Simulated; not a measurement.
Cu(C2H4)(NH2) (C₂H₆CuN). Charge 0, multiplicity 1. Geometry PBE0-D4/def2-SVP; atoms count from 1.

```csv
atom,x (Å),y (Å),z (Å)
C1,1.159,0.089,-0.984
C2,-0.093,-0.177,-1.507
Cu3,-0.205,0.018,0.488
N4,-0.907,0.076,2.126
H5,1.572,1.103,-0.988
H6,1.876,-0.717,-0.793
H7,-0.404,-1.200,-1.744
H8,-0.708,0.620,-1.939
H9,-1.007,-0.713,2.757
H10,-1.283,0.901,2.582
```

Q: Estimate the Mulliken populations from the PBE0/def2-TZVP orbitals of the program.

A: 
```
atom  charge (e)  d electrons
  C1       -0.27            –
  C2       -0.27            –
 Cu3        0.18         9.68
  N4       -0.70            –
  H5        0.15            –
  H6        0.15            –
  H7        0.15            –
  H8        0.15            –
  H9        0.22            –
 H10        0.22            –
```
Mulliken values depend strongly on the basis.

Q: And the Mayer bond orders between heavy atoms (over 0.3)?

A: C1–Cu3 0.55 (2.01 Å); C2–Cu3 0.55 (2.01 Å); Cu3–N4 0.98 (1.78 Å); C1–C2 1.38 (1.38 Å).
